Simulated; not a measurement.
`C#C[SiH2]C#C` + NH₃ → `C#C[SiH2]N` + `C#C`  (ligand exchange at the Si–C bond)

Isolated molecules relaxed with PBE0-D4/def2-TZVP; ΔE leaves out vibrations. CCSD(T)/CBS is the MP2 limit (def2-TZVPP, def2-QZVPP) plus CCSD(T) − MP2 in def2-TZVPP, frozen cores. This one scheme is used for every species. DFT in def2-TZVPP. Each species was taken in one conformer, which may not be the lowest.

`C#C[SiH2]C#C`:

Cartesian coordinates in Å:
```
C -2.055 0.855 -1.353
C -0.931 0.588 -1.008
Si 0.775 0.194 -0.507
C 0.765 -0.630 1.116
C 0.773 -1.176 2.191
H -3.050 1.089 -1.655
H 1.384 -0.709 -1.512
H 1.560 1.447 -0.414
H 0.778 -1.659 3.142
```

NH₃:

```xyz
4

N     0.098   -0.234   -0.123
H    -0.789    0.054   -0.517
H    -0.047   -0.364    0.871
H     0.737    0.544   -0.231
```

`C#C[SiH2]N`:

```xyz
9

C    -0.517    2.365    0.041
C    -0.501    1.159    0.086
Si   -0.455   -0.676    0.149
N     1.059   -1.384   -0.225
H    -0.534    3.430    0.002
H    -1.449   -1.166   -0.836
H    -0.821   -1.069    1.530
H     1.822   -1.297    0.427
H     1.397   -1.363   -1.174
```

`C#C`:

```xyz
4

C     0.384   -0.290    0.356
C    -0.384    0.290   -0.356
H     1.067   -0.806    0.990
H    -1.067    0.806   -0.990
```

CCSD(T)/CBS gives -0.14 eV.

(1) Another level gave -0.18 eV. Which?
A. BHLYP-D4/def2-TZVPP
B. HF/def2-TZVPP
C. PBE0/def2-TZVPP
D. revPBE-D4/def2-TZVPP

Largest T1 diagnostic among the species: 0.013.

Answers

(1) A. BHLYP-D4 -0.18, PBE0 -0.13, revPBE-D4 -0.08, HF/def2-TZVPP -0.22 eV.

From BLYP to BHLYP (50 % exact exchange), in def2-TZVPP and without D4, ΔE moves by −0.07 eV. In def2-TZVPP, CCSD(T) changes the Hartree–Fock value by +0.09 eV (the triples alone add +0.02 eV) and MP2 changes it by +0.10 eV.

CCSD(T)/CBS has its own doubt, a few kJ/mol and more with outer-core shells, so smaller differences from it don't rank the levels.

Wall-clock times of runs on species here (4 to 9 atoms): revPBE-D4/def2-TZVPP single point (4 runs), 0.3 to 3.6 s each; PBE-D4/def2-TZVPP single point (4 runs), 0.4 to 4.9 s each; BHLYP-D4/def2-TZVPP single point (4 runs), 0.4 to 6 s each; PBE0-D4/def2-TZVP relaxation (4 runs), 2.4 to 41 s each; CCSD(T)/def2-TZVPP single point (4 runs), 1.1 s to 2.8 min each; PBE0-D4/def2-TZVP vibrational analysis (4 runs), 6 s to 4.6 min each. They ran on 2 threads of AMD EPYC 7R13 or Intel Xeon Platinum 8259CL (where recorded). Some hosts were shared, so the times are rough. The program was a development build.
